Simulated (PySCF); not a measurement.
# Ge3H7Cl

Ge3H7Cl is a small molecule, neutral, singlet. The structure, one conformer, was relaxed in the gas phase by PBE0-D3(BJ)/def2-SVP. No frequency run checks that it is a minimum.

SMILES: [Cl][GeH]([GeH3])[GeH3]

Coordinates in Å:
```
Ge1     0.628   -0.231   -0.604
Ge2    -0.703   -1.893    0.557
Ge3     0.272    2.054    0.125
Cl4    -0.058   -0.284   -2.684
H5      2.124   -0.606   -0.646
H6     -0.204   -2.050    2.006
H7     -2.168   -1.425    0.575
H8     -0.600   -3.243   -0.171
H9     -1.239    2.341    0.112
H10     0.990    3.022   -0.829
H11     0.811    2.245    1.555
```

Shieldings: GIAO PBE0/pcSseg-1. Shifts are against computed references at the same level: H TMS (σ 31.27 ppm). Core levels by delta-SCF with SCAN, pcX-2 on the ionised atom and pcseg-1 elsewhere, spin-free X2C (2p3/2 is the spin-free 2p value less a third of a first-order spin-orbit splitting); from the vacuum level, for chosen atoms.

(1) Give the shieldings and core levels atom by atom.

(2) By CAM-B3LYP/def2-SVPD (TDDFT singlets, Tamm-Dancoff triplets, ionisation by delta-SCF), where does absorption start, and what does vertical ionisation take?

## Answers

(1) 
| atoms | bonded to | σ (ppm) | δ (ppm) | core level (eV) |
| --- | --- | --- | --- | --- |
| Ge1 | 1 Cl + 2 Ge + 1 H | 1352.6 | - | - |
| Ge2 Ge3 | 1 Ge + 3 H | 1630.6 | - | - |
| Cl4 | 1 Ge | 1030.2 | - | 2p3/2 205.12 |
| H5 | 1 Ge | 25.57 | 5.70 | - |
| H6 H7 H8 | 1 Ge | 27.37 | 3.89 | - |
| H9 H10 H11 | 1 Ge | 27.38 | 3.89 | - |

Values are those of this one static structure, with the three H of a rotating XH3 group averaged; atoms that internal rotation interchanges would show their mean in an NMR spectrum.

(2) The lowest singlet lies at 5.66 eV (f 0.006), the strongest of the first 6 at 6.58 eV (f 0.583), the lowest triplet at 5.17 eV; vertical ionisation takes 9.62 eV.

Shieldings and excitations lack spin-orbit coupling, which matters at and next to atoms heavier than Zn.

Cost: 3 timed runs behind this (inputs of 11 atoms) took 7.7 s to 1.9 min of wall time each, on one thread of Arm Neoverse V2. Of these: PBE0/pcSseg-1 NMR shielding, 43 s; TDDFT CAM-B3LYP/def2-SVPD, 1.9 min. The times give a sense of scale, and aren't a controlled comparison. The hosts were shared, so the times are rough.
